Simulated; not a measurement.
Reactions of BH$_{4}$NOSi, SMILES `NB1O[SiH2]1`.

Calculated with an electronic-structure code (gas phase, PBE0-D4/def2-TZVP geometries, no zero-point term in ΔE). CBS: MP2 limit from def2 TZ/QZ plus the TZ coupled-cluster correction, frozen cores. This one scheme is used for every species, atoms too. Double bonds are as drawn, so ΔE can hold a change between cis and trans. Functionals use def2-TZVPP. B3LYP here is the variant with VWN-RPA as its local correlation; programs differ in this. Open shells (•) are unrestricted, without spin–orbit coupling. Spin–orbit coupling would lower the free atoms: a little for B, O, Si. For Ge outer-core shells are correlated without core-valence functions, so the limit isn't a true one: a few kJ/mol of doubt a bond, and 10 to 20 or more in all where bonds break to atoms. Scalar relativity is left out up to krypton. One conformer a species, not always the lowest.

| reaction | B3LYP-D4 (eV) | ωB97M-V (eV) | PBE-D4 (eV) |
| --- | --- | --- | --- |
| `NB1O[SiH2]1` + HCl → `ClB1O[SiH2]1` + NH₃ | 0.27 | 0.26 | 0.23 |
| `NB1O[SiH2]1` → `N[SiH]1BO1` | 0.47 | 0.42 | 0.50 |
| `NB1O[SiH2]1` + `[CH3][GeH]([F])[GeH3]` → `NB1O[SiH]1F` + `[CH3][GeH2][GeH3]` | -0.81 | -0.84 | -0.78 |
| `NB1O[SiH2]1` + CH₄ → `CB1O[SiH2]1` + NH₃ | 1.08 | 1.04 | 1.02 |
| `NB1O[SiH2]1` + H₂ → `B1O[SiH2]1` + NH₃ | 0.97 | 0.94 | 0.98 |
| `NB1O[SiH2]1` → `O[SiH]1BN1` | 0.54 | 0.49 | 0.56 |
| `NB1O[SiH2]1` + `B/C=C(\F)Cl` → `ClB1O[SiH2]1` + `B/C=C(/N)F` | -0.35 | -0.35 | -0.35 |
| `NB1O[SiH2]1` → B• + 4 H• + N• + O• + Si• | 31.02 | 31.15 | 31.65 |
| `NB1O[SiH2]1` + H–F → `FB1O[SiH2]1` + NH₃ | -0.25 | -0.26 | -0.20 |
| `NB1O[SiH2]1` + H₂O → `OB1O[SiH2]1` + NH₃ | -0.15 | -0.16 | -0.14 |

Problem. Give the CCSD(T)/CBS values in the same order. (An estimate is asked.)

Solution. The calculation gave: 0.23, 0.39, -0.87, 1.00, 0.89, 0.43, -0.30, 30.86, -0.21, -0.13 eV.

Largest T1 diagnostic: 0.017, for `B1O[SiH2]1`.

Wall-clock times of runs on species here (2 to 11 atoms): PBE-D4/def2-TZVPP single point (19 runs), 0.1 to 4.3 s each on 2 to 4 threads; B3LYP-D4/def2-TZVPP single point (19 runs), 0.1 to 12 s each on 2 to 4 threads; PBE0-D4/def2-TZVP relaxation (19 runs), 0.15 s to 1.8 min each on 2 to 4 threads, plus one NVIDIA H100 GPU for one of the runs; PBE0-D4/def2-TZVP vibrational analysis (18 runs), 0.15 s to 5.1 min each on 2 to 4 threads. They ran on various AMD EPYC, Arm Neoverse and Intel Xeon processors (where recorded). Some hosts and some GPUs were shared, and the program was a development build.
